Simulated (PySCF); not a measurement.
## Screening table

The calculation used TDA CAM-B3LYP/def2-TZVP excited states, vertical, gas phase in PySCF 2.14.0. Geometry: PBE0-D3(BJ)/def2-SVP.

Each molecule in one low-energy conformer.

Question: Which molecule gives S1 (eV) = 7.41; S1 from = HOMO→LUMO+1; f(S1) = 0.052; T1 (eV) = 4.30; T1 from = HOMO→LUMO; S1 − T1 (eV) = 3.11; S0–T1 spin-orbit coupling (cm⁻¹) = 0.05; S1–T1 spin-orbit coupling (cm⁻¹) = 1.23?
A. CC=C(CC)CC
B. C=C(CC)CCC
C. CCC(C)=C(C)C
D. C/C=C(/C)CCC

Answer: B.

All values:
```
        molecule  S1 (eV)      S1 from  f(S1)  T1 (eV)                  T1 from  S1 − T1 (eV)  S0–T1 spin-orbit coupling (cm⁻¹)  S1–T1 spin-orbit coupling (cm⁻¹)
      C=C(CC)CCC     7.41  HOMO→LUMO+1  0.052     4.30                HOMO→LUMO          3.11                              0.05                              1.23
    CCC(C)=C(C)C     6.37    HOMO→LUMO  0.042     4.01  HOMO→LUMO+1 / HOMO→LUMO          2.35                              0.07                              0.46
C=C(C)[C@H](C)CC     7.38  HOMO→LUMO+1  0.018     4.31                HOMO→LUMO          3.07                              0.14                              1.60
      CC=C(CC)CC     6.91  HOMO→LUMO+1  0.013     4.20                HOMO→LUMO          2.71                              0.10                              1.00
    C=C(CC)C(C)C     7.20  HOMO→LUMO+1  0.009     4.28                HOMO→LUMO          2.93                              0.33                              0.74
    C/C=C(/C)CCC     6.90    HOMO→LUMO  0.028     4.21  HOMO→LUMO / HOMO→LUMO+1          2.69                              0.09                              0.49
    C=CC(C)(C)CC     7.73  HOMO→LUMO+1  0.025     4.43                HOMO→LUMO          3.30                              0.10                              2.87
```

Cost: 7 timed runs behind this (inputs of 21 atoms) took 44 s to 1.9 min of wall time each (median 86 s), on one thread of various AMD EPYC, Arm Neoverse and Intel Xeon processors. The hosts were shared with other jobs.
